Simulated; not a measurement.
Q: These are the eigenvalues of the occupied orbitals of an atom or ion with whole-number occupations (hartree). Calculated with a radial shooting solver on a logarithmic mesh with Libxc functionals: scalar-relativistic Kohn-Sham, LDA (Slater exchange, Perdew-Wang correlation), spin-polarised, spherical densities, point nucleus.

| orbital | eigenvalue |
|---|---|
| 1s up | -7488.050 |
| 1s down | -7488.049 |
| 2s up | -1539.575 |
| 2s down | -1539.575 |
| 2p up | -1128.779 |
| 2p down | -1128.779 |
| 3s up | -414.1228 |
| 3s down | -414.1225 |
| 3p up | -305.1422 |
| 3p down | -305.1420 |
| 3d up | -243.9211 |
| 3d down | -243.9209 |
| 4s up | -119.3944 |
| 4s down | -119.3941 |
| 4p up | -84.28911 |
| 4p down | -84.28880 |
| 4d up | -61.03363 |
| 4d down | -61.03331 |
| 4f up | -39.75453 |
| 4f down | -39.75423 |
| 5s up | -31.64137 |
| 5s down | -31.64086 |
| 5p up | -19.90437 |
| 5p down | -19.90383 |
| 5d up | -11.37044 |
| 5d down | -11.36975 |
| 6s up | -6.07370 |
| 6s down | -6.07236 |
| 5f up | -3.60978 |
| 5f down | -3.60887 |
| 6p up | -2.85104 |
| 6p down | -2.84951 |
| 6d up | -0.63385 |
| 6d down | -0.62612 |
| 7s up | -0.59614 |
| 7s down | -0.57459 |
| 7p up | -0.13844 |

Which element is it, and in what charge state? The configuration may be excited. Open shells, if any, are filled with parallel spins first.

A: Z = 114, flerovium, charge 0: Fl in [Rn] 5f14 6d10 7s2 7p2. The list shows which subshells hold electrons but not how many an open one holds; the 1s level, -7488 hartree, gives Z - s = 122.4 by -(Z - s)^2/2, which with screening and relativity narrows Z to a few neighbours, and the depths of the outer levels then fix element, charge and occupations together.

The run behind this needed 0.42 s on one thread (processor not recorded).
